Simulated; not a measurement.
The mean radii <r> (bohr) of the occupied orbitals of an atom or ion are listed with their occupations. Method: scalar-relativistic Kohn-Sham, BLYP, spin-unpolarised, spherical densities, finite nucleus; Fermi nuclear charge, rms radius of each element as measured or else 0.836 A^(1/3) + 0.57 fm; computed with a radial shooting solver on a logarithmic mesh with Libxc functionals.

orbital  occ.      <r>
1s          2  0.01069
2s          2  0.04483
2p          6  0.04411
3s          2   0.1165
3p          6   0.1247
3d         10   0.1146
4s          2   0.2489
4p          6   0.2757
4d         10   0.2847
4f         14   0.2719
5s          2   0.4962
5p          6   0.5688
5d         10   0.6468
6s          2    1.042
6p          6    1.304
5f         13   0.8156
7s          1    2.606
6d          5    1.941
7p          1    3.725

Name the element and its charge.

Answer. Z = 107, bohrium, charge +1: Bh+ in [Rn] 5f13 6d5 7s1 7p1. The 1s radius gives Z: for a bare nucleus <r> = (2 gamma + 1)/(2Z) with gamma = sqrt(1 - (Z/c)^2), 0.01051 bohr for Z = 107, and screening makes it slightly larger (0.01069 here). The occupations add up to 106, and the charge is Z minus that.

Timing: the calculation behind this took 0.26 s of wall time on one thread (processor not recorded).
